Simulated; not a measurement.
Reaction (formal exchange of groups at the Si–N bond): `N[Si](O)(F)Cl` + `C=CCBr` → `O[Si](F)(Cl)Br` + `C=CCN`

Program: an electronic-structure code. Geometries: PBE0-D4/def2-TZVP. ΔE: electronic, gas phase. CCSD(T)/CBS adds triple-zeta CCSD(T) − MP2 to the extrapolated MP2 energy (def2 sets, frozen cores). DFT in def2-TZVPP. For Br outer-core shells are correlated without core-valence functions, which leaves a few kJ/mol of doubt a bond. Scalar relativity is left out up to krypton. One conformer a species, not always the lowest.

`N[Si](O)(F)Cl`:

Z-matrix (Å, degrees):
```
Si
O 1 1.622
F 1 1.583 2 103.4
N 1 1.687 2 111.9 3 124.3
Cl 1 2.038 2 113.3 3 -115.0
H 2 0.958 1 117.0 3 -178.2
H 4 1.006 1 120.7 2 156.7
H 4 1.007 1 120.9 2 -52.9
```

`C=CCBr`:

Z-matrix (Å, degrees):
```
C
C 1 1.478
Br 1 1.962 2 110.8
H 1 1.088 2 112.5 3 -118.5
H 1 1.089 2 112.7 3 116.5
C 2 1.326 1 123.4 3 115.9
H 2 1.086 1 116.3 3 -64.4
H 6 1.083 2 121.4 1 178.9
H 6 1.085 2 121.5 1 -1.1
```

`O[Si](F)(Cl)Br`:

```xyz
6

O    -0.106    0.466   -1.244
Si   -0.027    0.027    0.306
F    -1.472   -0.158    0.917
Cl    0.926   -1.749    0.525
Br    0.978    1.618    1.399
H    -0.299   -0.204   -1.904
```

`C=CCN`:

Z-matrix (Å, degrees):
```
C
C 1 1.493
N 1 1.460 2 110.9
H 1 1.104 2 108.2 3 -124.6
H 1 1.094 2 109.2 3 119.5
C 2 1.324 1 125.0 3 -124.3
H 2 1.090 1 115.8 3 56.6
H 3 1.013 1 110.2 2 -176.0
H 3 1.013 1 110.1 2 -58.7
H 6 1.084 2 121.7 1 -178.7
H 6 1.086 2 121.3 1 1.3
```

Task: Is it downhill or uphill in electronic energy at CCSD(T)/CBS, and by how much? (Estimate.)

Result: The calculation gave: Uphill: ΔE = +17.5 kJ/mol.

Task: What do these levels give: revPBE-D4, B2PLYP, PBE-QIDH, PBE, BLYP, r2SCAN, PBE0, HF/def2-TZVPP, SCS-MP2/def2-TZVPP, CCSD/def2-TZVPP, HF/def2-QZVPP, SCS-MP2/def2-QZVPP? (Best estimate.)

Result: The calculation gave: revPBE-D4 13.2, B2PLYP 21.2, PBE-QIDH 15.7, PBE 13.9, BLYP 21.9, r2SCAN 18.3, PBE0 13.6, HF/def2-TZVPP 19.5, SCS-MP2/def2-TZVPP 21.4, CCSD/def2-TZVPP 20.1, HF/def2-QZVPP 19.5, SCS-MP2/def2-QZVPP 20.1 kJ/mol.

Largest T1 diagnostic among the species: 0.010.

Leaving LDA and LC-ωPBE aside and taking each functional with its dispersion term where it has one, the values, not all of them listed here, spread over 8.3 kJ/mol, from revPBE-D4 to BLYP-D4. At CCSD(T), def2-SVP lies −17.8 kJ/mol from the extrapolated value and def2-TZVPP +3.0 kJ/mol.

Wall times of runs on species here (6 to 11 atoms): revPBE-D4/def2-TZVPP single point (4 runs), 1.1 to 2.7 s each on 2 to 4 threads; PBE-D4/def2-TZVPP single point (4 runs), 1.4 to 3 s each on 2 to 4 threads; LC-wPBE/def2-TZVPP single point (2 runs), 1.4 to 3.9 s each on 4 threads; CCSD(T)/def2-SVP single point (4 runs), 2.7 to 4.9 s each on 2 to 4 threads; PBE0-D4/def2-TZVP relaxation (4 runs), 14 to 59 s each on 2 to 4 threads; PBE0-D4/def2-TZVP vibrational analysis (4 runs), 70 s to 2 min each on 2 to 4 threads. They ran on AMD EPYC 7R43 or Intel Xeon Platinum 8488C (where recorded). Some hosts were shared, and the program was a development build.
